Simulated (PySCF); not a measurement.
PySCF input (MN15/def2-TZVPD):

```python
from pyscf import gto, scf, dft

mol = gto.M(
    atom='''
    C     1.30511154   -0.19030126    0.16000243
    C     0.10291222   -0.01500586    0.01261670
    C    -1.21447998    0.17708606   -0.14889130
    H     2.36004904   -0.34412407    0.28933434
    H    -1.58759968    1.04652208   -0.68808273
    H    -1.93371204   -0.53307168    0.25638137
    ''',
    basis='def2-tzvpd',
    charge=1,
    spin=0,
    verbose=4,
)

mf = dft.RKS(mol, xc='mn15').density_fit(auxbasis='def2-universal-jkfit')
mf.grids.level = 4
mf.conv_tol = 1e-9
mf.max_cycle = 100
mf.max_memory = 1500
mf.kernel()
if not mf.converged:
    mf = mf.newton()
    mf.kernel(mf.make_rdm1())
mf.analyze()
```

Output:

```
PySCF version 2.14.0

[INPUT] verbose = 4
[INPUT] num. atoms = 6
[INPUT] num. electrons = 20
[INPUT] charge = 1
[INPUT] spin (= nelec alpha-beta = 2S) = 0
[INPUT] symmetry False subgroup None
[INPUT] Mole.unit = angstrom
[INPUT] Symbol           X                Y                Z      unit          X                Y                Z       unit  Magmom
[INPUT]  1 C      1.305111540000  -0.190301260000   0.160002430000 AA    2.466303372609  -0.359617262560   0.302360771965 Bohr   0.0
[INPUT]  2 C      0.102912220000  -0.015005860000   0.012616700000 AA    0.194475910671  -0.028356965664   0.023842107596 Bohr   0.0
[INPUT]  3 C     -1.214479980000   0.177086060000  -0.148891300000 AA   -2.295034545967   0.334644153878  -0.281363779330 Bohr   0.0
[INPUT]  4 H      2.360049040000  -0.344124070000   0.289334340000 AA    4.459846326143  -0.650300245171   0.546762661032 Bohr   0.0
[INPUT]  5 H     -1.587599680000   1.046522080000  -0.688082730000 AA   -3.000128590647   1.977640114510  -1.300287910743 Bohr   0.0
[INPUT]  6 H     -1.933712040000  -0.533071680000   0.256381370000 AA   -3.654186159374  -1.007359479962   0.484490572741 Bohr   0.0

nuclear repulsion = 53.7204032047607
number of shells = 54
number of NR pGTOs = 189
number of NR cGTOs = 138
basis = def2-tzvpd
ecp = {}

******** <class 'pyscf.df.df_jk.DFRKS'> ********
method = DFRKS
initial guess = minao
damping factor = 0
level_shift factor = 0
DIIS = <class 'pyscf.scf.diis.CDIIS'>
diis_start_cycle = 1
diis_space = 8
diis_damp = 0
SCF conv_tol = 1e-09
SCF conv_tol_grad = None
SCF max_cycles = 100
direct_scf = False
XC library pyscf.dft.libxc version 7.1.2
    S. Lehtola, C. Steigemann, M. J. T. Oliveira, and M. A. L. Marques,  SoftwareX 7, 1–5 (2018)
XC functionals = mn15
    H. S. Yu, X. He, S. L. Li, and D. G. Truhlar,  Chem. Sci. 7, 5032–5051 (2016)
    H. S. Yu, X. He, S. L. Li, and D. G. Truhlar,  Chem. Sci. 7, 5032–5051 (2016)
radial grids:
    Treutler-Ahlrichs [JCP 102, 346 (1995); DOI:10.1063/1.469408] (M4) radial grids

becke partition: Becke, JCP 88, 2547 (1988); DOI:10.1063/1.454033
pruning grids: <function nwchem_prune>
grids dens level: 4
symmetrized grids: False
atomic radii adjust function: <function treutler_atomic_radii_adjust>
small_rho_cutoff = 0
Set gradient conv threshold to 3.16228e-05
Initial guess from minao.
tot grids = 132952
******** <class 'pyscf.df.df.DF'> ********
auxbasis = def2-universal-jkfit
init E= -116.203479306443

WARN: 1 small eigenvectors of overlap matrix removed because of linear dependency between AOs.

[...]
cycle= 10 E= -115.575133959261  delta_E= -1.3e-10  |g|= 5.24e-06  |ddm|= 5.61e-05
  HOMO = -0.593595885792631  LUMO = -0.383215620942956  gap/eV = 5.72474
Extra cycle  E= -115.575133959256  delta_E= 5.57e-12  |g|= 6.97e-06  |ddm|= 1.51e-05
converged SCF energy = -115.575133959256
**** SCF Summaries ****
Total Energy =                        -115.575133959255709
Nuclear Repulsion Energy =              53.720403204760707
One-electron Energy =                 -254.832911012708365
Two-electron Energy =                   85.537373848691942
Two-electron Coulomb Energy =          102.340305319121526
DFT Exchange-Correlation Energy =      -16.802931470429577
HOMO-LUMO gap [eV] =                     5.724738597814352
**** MO energy ****
MO #1   energy= -10.3974877369304  occ= 2
MO #2   energy= -10.3727330292625  occ= 2
MO #3   energy= -10.3332367260063  occ= 2
MO #4   energy= -1.12333646299441  occ= 2
MO #5   energy= -1.0263312953447   occ= 2
MO #6   energy= -0.847390112164529 occ= 2
MO #7   energy= -0.798553658617376 occ= 2
MO #8   energy= -0.773135823521631 occ= 2
MO #9   energy= -0.643350174549685 occ= 2
MO #10  energy= -0.593595885792631 occ= 2
MO #11  energy= -0.383215620942956 occ= 0
MO #12  energy= -0.200633298194209 occ= 0
MO #13  energy= -0.136637134106973 occ= 0
MO #14  energy= -0.118857437018429 occ= 0
MO #15  energy= -0.0798153172036488 occ= 0
MO #16  energy= -0.0698711025442894 occ= 0
MO #17  energy= -0.0369083203542523 occ= 0
MO #18  energy= -0.0277308884606656 occ= 0
MO #19  energy= 4.2100588942098e-06 occ= 0
MO #20  energy= 0.0112973945062779 occ= 0
MO #21  energy= 0.0166546316075366 occ= 0
MO #22  energy= 0.0207746745341114 occ= 0
MO #23  energy= 0.0352250026541401 occ= 0
MO #24  energy= 0.0423339273188721 occ= 0
MO #25  energy= 0.0680286048639603 occ= 0
MO #26  energy= 0.0852543883169337 occ= 0
MO #27  energy= 0.100149507188896  occ= 0
MO #28  energy= 0.100816357274012  occ= 0
MO #29  energy= 0.121429021177906  occ= 0
MO #30  energy= 0.129508345840361  occ= 0
MO #31  energy= 0.142712150327474  occ= 0
MO #32  energy= 0.149951381745419  occ= 0
MO #33  energy= 0.172420178888855  occ= 0
MO #34  energy= 0.179795305263784  occ= 0
MO #35  energy= 0.188869882520307  occ= 0
MO #36  energy= 0.205412965074598  occ= 0
MO #37  energy= 0.214634881349057  occ= 0
MO #38  energy= 0.228624639434195  occ= 0
MO #39  energy= 0.233953448408344  occ= 0
MO #40  energy= 0.235820771777692  occ= 0
MO #41  energy= 0.247984219214457  occ= 0
MO #42  energy= 0.324760317795641  occ= 0
MO #43  energy= 0.332369768894702  occ= 0
MO #44  energy= 0.338812990450073  occ= 0
MO #45  energy= 0.351224425360423  occ= 0
MO #46  energy= 0.369448051030603  occ= 0
MO #47  energy= 0.375170204606734  occ= 0
MO #48  energy= 0.417102951148596  occ= 0
MO #49  energy= 0.43388139423962   occ= 0
MO #50  energy= 0.441142092572817  occ= 0
MO #51  energy= 0.488081504099847  occ= 0
MO #52  energy= 0.488095599697855  occ= 0
MO #53  energy= 0.495977927374651  occ= 0
MO #54  energy= 0.533149509564705  occ= 0
MO #55  energy= 0.537472545641929  occ= 0
MO #56  energy= 0.542527615356107  occ= 0
MO #57  energy= 0.551520011121949  occ= 0
MO #58  energy= 0.559334111674044  occ= 0
MO #59  energy= 0.58547920839257   occ= 0
MO #60  energy= 0.617242510980045  occ= 0
MO #61  energy= 0.679869404139652  occ= 0
MO #62  energy= 0.722257890264252  occ= 0
MO #63  energy= 0.752042291797024  occ= 0
MO #64  energy= 0.761943510993912  occ= 0
MO #65  energy= 0.789770580968248  occ= 0
MO #66  energy= 0.835156638918907  occ= 0
MO #67  energy= 0.882664772463606  occ= 0
MO #68  energy= 0.922735421985863  occ= 0
MO #69  energy= 0.968315736610176  occ= 0
MO #70  energy= 1.09220547138963   occ= 0
MO #71  energy= 1.21250656930875   occ= 0
MO #72  energy= 1.2244156468757    occ= 0
MO #73  energy= 1.22987403914286   occ= 0
MO #74  energy= 1.27545802591221   occ= 0
MO #75  energy= 1.39424824286983   occ= 0
MO #76  energy= 1.4215535096058    occ= 0
MO #77  energy= 1.53364124581334   occ= 0
MO #78  energy= 1.56367037069985   occ= 0
MO #79  energy= 1.5640277172258    occ= 0
MO #80  energy= 1.58449364282538   occ= 0
MO #81  energy= 1.60304114463416   occ= 0
MO #82  energy= 1.61755174884395   occ= 0
MO #83  energy= 1.63903692516178   occ= 0
MO #84  energy= 1.64001322508072   occ= 0
MO #85  energy= 1.70361134514184   occ= 0
MO #86  energy= 1.71027595516296   occ= 0
MO #87  energy= 1.91426845366721   occ= 0
MO #88  energy= 1.91759499362662   occ= 0
MO #89  energy= 2.05480371647805   occ= 0
MO #90  energy= 2.09362230927555   occ= 0
MO #91  energy= 2.13098179422454   occ= 0
MO #92  energy= 2.19014229035854   occ= 0
MO #93  energy= 2.20574242476209   occ= 0
MO #94  energy= 2.27604200433498   occ= 0
MO #95  energy= 2.30619346185187   occ= 0
MO #96  energy= 2.32139931692326   occ= 0
MO #97  energy= 2.37267112282585   occ= 0
MO #98  energy= 2.40246618738089   occ= 0
MO #99  energy= 2.43726634068621   occ= 0
MO #100 energy= 2.46973681657819   occ= 0
MO #101 energy= 2.52776256694759   occ= 0
MO #102 energy= 2.57133835540389   occ= 0
MO #103 energy= 2.5757403652157    occ= 0
MO #104 energy= 2.60178708065384   occ= 0
MO #105 energy= 2.63338249157963   occ= 0
MO #106 energy= 2.69598704142272   occ= 0
MO #107 energy= 2.74175904875504   occ= 0
[...]
```
